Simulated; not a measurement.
Species: Po43+. Configuration: [Kr] 4d5 (the NIST ground configuration). All-electron calculation, non-relativistic Kohn-Sham, LB94 model potential, spin-polarised, spherical densities, point nucleus; open shells are filled with parallel spins first (spin-orbit coupling, left out, can overturn this in heavy ions); relativity is left out, which matters for an element this heavy. Program: a radial shooting solver on a logarithmic mesh with Libxc functionals. Some entries of the table are withheld. Estimate them.

| orbital | occ. | eigenvalue (hartree) | <1/r> (bohr^-1) | <r^2> (bohr^2) |
|---|---|---|---|---|
| 1s down | 1 | -3134.588 | 83.48 | 0.0004329 |
| 1s up | 1 | -3134.575 | 83.48 | 0.0004329 |
| 2s up | 1 | -593.4591 | 19.72 | 0.006688 |
| 2s down | 1 | -593.3447 | 19.72 | 0.006686 |
| 2p up | 3 | -575.0321 | 19.77 | 0.004922 |
| 2p down | 3 | -574.9731 | 19.78 | 0.004919 |
| 3s down | 1 | -197.4913 | 7.787 | 0.03990 |
| 3s up | 1 | -197.4745 | 7.794 | 0.03989 |
| 3p up | 3 | -188.8216 | 7.754 | 0.03648 |
| 3p down | 3 | -188.7952 | 7.746 | 0.03651 |
| 3d up | 5 | -172.8038 | 7.677 | 0.02777 |
| 3d down | 5 | -172.6724 | 7.671 | 0.02782 |
| 4s up | 1 | (1) | 3.829 | 0.1569 |
| 4s down | 1 | (2) | 3.833 | 0.1568 |
| 4p up | 3 | -87.48023 | 3.781 | (3) |
| 4p down | 3 | -87.08066 | 3.788 | (4) |
| 4d up | 5 | -80.50739 | (5) | 0.1460 |
| 4d down | 0 | -80.15692 | (6) | 0.1456 |

Answer. 
(1) 4s up eigenvalue (hartree): -91.37680
(2) 4s down eigenvalue (hartree): -90.96758
(3) 4p up <r^2> (bohr^2): 0.1546
(4) 4p down <r^2> (bohr^2): 0.1545
(5) 4d up <1/r> (bohr^-1): 3.687
(6) 4d down <1/r> (bohr^-1): 3.700

The run behind this took 0.1 s of wall time on one thread (processor not recorded).
